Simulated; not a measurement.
Reactions of ClF₃SW, SMILES `[F][W]([F])([F])(=[S])[Cl]`.

Isolated molecules relaxed with PBE0-D4/def2-TZVP; ΔE leaves out vibrations. CBS: MP2 limit from def2 TZ/QZ plus the TZ coupled-cluster correction, frozen cores. Functionals use def2-TZVPP. B3LYP here is the variant with VWN-RPA as its local correlation; programs differ in this. def2 core potentials past Kr. For Ge, In, W outer-core shells are correlated without core-valence functions, which leaves a few kJ/mol of doubt a bond. Scalar relativity is left out up to krypton. One conformer a species, not always the lowest.

| reaction | B2PLYP (kJ/mol) | B3LYP-D4 (kJ/mol) | HF/CBS(def2) (kJ/mol) | CCSD/CBS(def2) (kJ/mol) | CCSD(T)/CBS(def2) (kJ/mol) |
| --- | --- | --- | --- | --- | --- |
| `[F][W]([F])([F])(=[S])[Cl]` + `C=C(O)F` → `[OH][W]([F])([F])([F])=[S]` + `C=C(F)Cl` | 33 | 31 | 35 | 27 | 28 |
| `[F][W]([F])([F])(=[S])[Cl]` + `[OH][InH][OH]` → `[OH][W]([F])([F])(=[S])[Cl]` + `[OH][InH][F]` | 54 | 59 | 66 | 57 | 52 |
| `[F][W]([F])([F])(=[S])[Cl]` + `O=S(=O)(Cl)Cl` → `[F][W]([F])(=[S])([Cl])[Cl]` + `O=S(=O)(F)Cl` | -5 | 4 | -17 | -8 | -7 |
| `[F][W]([F])([F])(=[S])[Cl]` + `C[O][In]([CH3])[Cl]` → `[F][W]([F])(=[S])([Cl])[Cl]` + `C[O][In]([CH3])[F]` | 71 | 75 | 95 | 75 | 70 |
| `[F][W]([F])([F])(=[S])[Cl]` + `[NH]=[W](=[NH])([NH2])[OH]` → `[OH][W]([F])([F])(=[S])[Cl]` + `[NH]=[W](=[NH])([NH2])[F]` | 48 | 53 | 66 | 52 | 47 |
| `[F][W]([F])([F])(=[S])[Cl]` + `[F][GeH2][Cl]` → `[F][W]([F])([F])([F])=[S]` + `[Cl][GeH2][Cl]` | -25 | -30 | -34 | -29 | -26 |

Largest T1 diagnostic: 0.022, for `[OH][W]([F])([F])(=[S])[Cl]`.

Wall times of runs on species here (5 to 11 atoms): PBE0-D4/def2-TZVPP single point (17 runs), 1.5 to 23 s each on 2 to 4 threads; CCSD(T)/def2-TZVPP single point (17 runs), 11 s to 10 min each on 2 to 4 threads, plus one NVIDIA H100 GPU for one of the runs. They ran on various AMD EPYC, Arm Neoverse and Intel Xeon processors (where recorded). Some hosts and some GPUs were shared with other jobs. The program was a development build.
